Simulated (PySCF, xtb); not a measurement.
C2H12N2Si2, SMILES C[SiH2]CN[SiH2]N.

xtb 6.7.1 with GFN2-xTB at its own geometry gives an orbital gap of 4.86 eV and a dipole moment of 1.46 D.

Geometry optimised at PBE0-D3(BJ)/def2-SVP. This is a generated structure with no PubChem entry under its InChIKey; it may be hypothetical. The values are those of a single conformer.

What does PBE/def2-TZVP run with PySCF give? (Estimate from the structure and the level; the computed values follow.)

gap 5.02 eV (levels -5.18 and -0.16 eV), dipole 0.41 D.
